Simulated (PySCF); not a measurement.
C10H9NS, SMILES Cc1ccsc1-c1cccnc1.

Geometry: PBE0-D3(BJ)/def2-SVP. Other conformers were not sampled.

Vertical ionisation energy (IE) and electron affinity (EA) in eV. Rows of orbital energies are one-electron estimates. Where ΔSCF, EOM or ADC give a negative EA the extra electron is unbound and the value depends on the basis.

```tsv
level	IE	EA
−ε(HOMO), −ε(LUMO), B3LYP/def2-SVP (PySCF)	6.14	1.27
−ε(HOMO), −ε(LUMO), PBE/def2-SVP (PySCF)	___	___
```

Question: What belongs in the gaps? (An estimate is asked for; the answer gives what the named calculation found.)

Answer: 
- −ε(HOMO), −ε(LUMO), PBE/def2-SVP (PySCF), IE: 5.39
- −ε(HOMO), −ε(LUMO), PBE/def2-SVP (PySCF), EA: 1.96
